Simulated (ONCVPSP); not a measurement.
Sb (Z = 51): ONCV pseudisation with PBE, scalar-relativistic reference atom.

- Element: antimony (Sb)
- Generator: ONCVPSP 4.0.1
- Type: optimised norm-conserving Vanderbilt (ONCV)
- Functional: PBE
- Relativity: scalar-relativistic
- Frozen core: [Kr] 4d10
- Valence charge: 5
- Reference configuration: 5s2 5p3
- Partial waves: 5s: rc 1.70 bohr, ncon 3, nbas 7, qcut 3.4 1/bohr, 2 projectors, debl 2 Ha; 5p: rc 2.50 bohr, ncon 3, nbas 7, qcut 3.6 1/bohr, 3 projectors, debl 1.2 Ha; d scattering state at 0.26 Ha: rc 2.55 bohr, ncon 4, nbas 7, qcut 3.1 1/bohr, 2 projectors, debl 1.1 Ha
- Local potential: polynomial inside 1.35 bohr (lpopt 5, dvloc0 0 Ha)
- Core correction: Teter function, fcfact 2.75, rcfact 1.7

All-electron outer shells of the reference configuration (PBE, scalar-relativistic, ld1.x):

| shell | level (eV) | outermost node (bohr) | outermost maximum (bohr) |
| --- | --- | --- | --- |
| 4p | -101.79 | 0.39 | 0.76 |
| 4d | -33.51 | 0.38 | 0.84 |
| 5s | -12.83 | 0.95 | 1.90 |
| 5p | -4.83 | 1.04 | 2.35 |

What the tests gave:

```json
{"Cutoffs needed": "9.9 Ha and 35 Ha (the cutoffs (Ha) at which the residual kinetic energy of the hardest occupied pseudo-wave falls to 1 and 0.1 mHa per electron) The cutoffs count occupied waves only; projector 2 of the d channel, the hardest unoccupied one, needs 34 Ha at the loose tolerance.", "Ghost test": "ghosts flagged at negative energy: s at -33.6 eV; GHOST(+) flagged for d at 63.2 eV, p at 112.6 eV; a true bound ghost makes a file unfit for plane-wave use", "Largest excitation error": "-724 meV (all-electron minus pseudo) for 5s2 5p0, out of 4 test configurations", "rms error of d²Exc/dni dnj": "5.76 mHa without and 2.92 mHa with the model core"}
```

Generation and tests took about 3.5 s on one core of a shared server CPU.
